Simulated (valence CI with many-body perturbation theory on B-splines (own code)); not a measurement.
The numbers below are computed, except where a source is named.
# Hyperfine factors and g values of Hs59+

Level of theory: relativistic CI+MBPT: three valence electrons over a frozen Dirac-Fock core [Kr] 4d10, radial functions for each j: 8 s, 8 p, 9 d, 9 f, 6 g, 3 h, 2 i, with the one-electron correlation potential Σ1, the two-electron term Σ2, the three-electron term Σ3, Breit, model QED; selected CI, second order for the rest, scaled by the run's own slope (own B-spline code, finite nucleus).

The last digits are not significant, and no measured levels were compared; by estimate large intervals hold to a few tenths of a per cent, small ones and those within an open d or f shell to about a per cent. Core correlation moves these levels by up to 11000 cm⁻¹, and in measured spectra 5 to 20 % of such shifts remained as error; rates that hang on mixing are uncertain with them. Only levels of the ground parity were solved; by the run's estimate the other parity begins above the list, which can be wrong where configurations are misplaced. The start configuration was taken from a lighter ion of the sequence.

A/g_I is the dipole constant over the nuclear g factor μ/I (μ in nuclear magnetons, uniformly magnetised nucleus), B/Q the quadrupole constant per barn. Both hold the static response of the core; the bare values leave it out. Large factors of s and p1/2 electrons are usually good to 5 to 10 %; those of open d and f shells near neutrality can be off by tens of per cent, and small factors of p3/2, d and f electrons come from cancelling terms and can be off by a factor of two or in sign, in half-filled shells by more. B is blank for J = 1/2, where it vanishes, and for nearly pure S terms. Energies count from the lowest level.

Levels are named by their leading jj configuration (3d3/2^4 stands for four electrons in 3d with j = 3/2), which in mixed levels can hold well under half, so a name can repeat and another be missing. Letters in brackets count levels of one name in rising energy.

| Level | E (cm⁻¹) | g | A/g_I (MHz) | A/g_I bare | B/Q (MHz/b) | B/Q bare |
| --- | --- | --- | --- | --- | --- | --- |
| (4f5/2^3) J=9/2 | 0 | 0.819 | 25600 | 25200 | 2180 | 1990 |
| (4f5/2^3) J=3/2 | 77219 | 0.812 | 25700 | 25300 | -1140 | -1040 |
| (4f5/2^3) J=5/2 | 128060 | 0.812 | 25700 | 25200 | 1410 | 1300 |
| (4f5/2^2 4f7/2) J=11/2 [a] | 277170 | 0.975 | 19000 | 19400 | 8490 | 7490 |
| (4f5/2^2 4f7/2) J=9/2 [a] | 315840 | 0.985 | 19100 | 19600 | -8030 | -7300 |
| (4f5/2^2 4f7/2) J=13/2 | 345190 | 0.989 | 18900 | 19400 | 30300 | 27200 |
| (4f5/2^2 4f7/2) J=5/2 [a] | 346640 | 0.999 | 17800 | 18200 | -17100 | -15500 |
| (4f5/2^2 4f7/2) J=3/2 [a] | 349640 | 1.236 | 8770 | 10500 | -10300 | -9480 |
| (4f5/2^2 4f7/2) J=7/2 [a] | 350040 | 0.980 | 19200 | 19700 | -19700 | -17800 |
| (4f5/2^2 4f7/2) J=15/2 | 380010 | 1.004 | 18600 | 19200 | 51400 | 46000 |
| (4f5/2^2 4f7/2) J=7/2 [b] | 387020 | 1.062 | 15100 | 15800 | 8300 | 7230 |
| (4f5/2^2 4f7/2) J=5/2 [b] | 407350 | 1.073 | 15400 | 16400 | 19700 | 17900 |
| (4f5/2^2 4f7/2) J=1/2 | 407750 | 0.214 | 54900 | 52400 |  |  |
| (4f5/2^2 4f7/2) J=3/2 [b] | 408630 | 1.032 | 17500 | 18400 | 6500 | 6010 |
| (4f5/2^2 4f7/2) J=11/2 [b] | 410680 | 1.027 | 17100 | 17800 | 19900 | 17500 |
| (4f5/2^2 4f7/2) J=9/2 [b] | 442320 | 1.049 | 16100 | 16900 | 22800 | 20300 |
| (4f5/2^2 4f7/2) J=7/2 [c] | 561930 | 1.185 | 11100 | 12600 | 47700 | 42800 |
| (4f5/2 4f7/2^2) J=13/2 [a] | 583740 | 1.054 | 15300 | 16000 | 18200 | 16200 |
| (4f5/2 4f7/2^2) J=9/2 [a] | 624900 | 1.066 | 15600 | 16500 | -12700 | -11300 |
| (4f5/2 4f7/2^2) J=15/2 | 635130 | 1.071 | 15100 | 16000 | 35500 | 31600 |
| (4f5/2 4f7/2^2) J=11/2 [a] | 636540 | 1.095 | 13600 | 14400 | 2770 | 2130 |
| (4f5/2 4f7/2^2) J=7/2 [a] | 639210 | 1.070 | 14700 | 15500 | -19000 | -17100 |
| (4f5/2 4f7/2^2) J=3/2 [a] | 650290 | 1.291 | 4510 | 6170 | -3480 | -2990 |
| (4f5/2 4f7/2^2) J=5/2 [a] | 673820 | 1.164 | 11000 | 12300 | -21000 | -18900 |
| (4f5/2 4f7/2^2) J=9/2 [b] | 674690 | 1.108 | 12700 | 13500 | 12400 | 11000 |
| (4f5/2 4f7/2^2) J=1/2 | 693410 | 0.428 | 43300 | 41300 |  |  |
| (4f5/2 4f7/2^2) J=11/2 [b] | 694650 | 1.074 | 15400 | 16300 | 6420 | 5710 |
| (4f5/2 4f7/2^2) J=13/2 [b] | 698970 | 1.045 | 16300 | 17100 | 25200 | 22800 |
| (4f5/2 4f7/2^2) J=17/2 | 707690 | 1.049 | 15900 | 16700 | 66500 | 59700 |
| (4f5/2 4f7/2^2) J=3/2 [b] | 715950 | 0.996 | 18400 | 18900 | 17000 | 15100 |
| (4f5/2 4f7/2^2) J=5/2 [b] | 729130 | 0.964 | 20500 | 21000 | -1540 | -1170 |
| (4f5/2 4f7/2^2) J=7/2 [b] | 746540 | 1.200 | 7300 | 8360 | 44200 | 39700 |
| (4f5/2 4f7/2^2) J=9/2 [c] | 775380 | 1.056 | 16400 | 17300 | 11800 | 10700 |
| (4f5/2 4f7/2^2) J=7/2 [c] | 803690 | 1.036 | 17800 | 18700 | 13200 | 11900 |
| (4f5/2 4f7/2^2) J=5/2 [c] | 894320 | 0.960 | 21500 | 22200 | 42000 | 37700 |
| (4f7/2^3) J=15/2 | 909600 | 1.104 | 12700 | 13500 | 28400 | 25300 |
| (4f7/2^3) J=9/2 | 946010 | 1.120 | 12400 | 13400 | -13700 | -12200 |
| (4f7/2^3) J=11/2 | 972680 | 1.122 | 12400 | 13400 | 5010 | 4510 |
| (4f7/2^3) J=3/2 | 978050 | 1.108 | 12600 | 13400 | -20300 | -18100 |
| (4f7/2^3) J=5/2 | 1064100 | 1.043 | 14600 | 15000 | 35500 | 31600 |

The run behind this took 91 s of wall time on one thread of Intel Xeon at 2.3 GHz. The host was shared with other jobs.
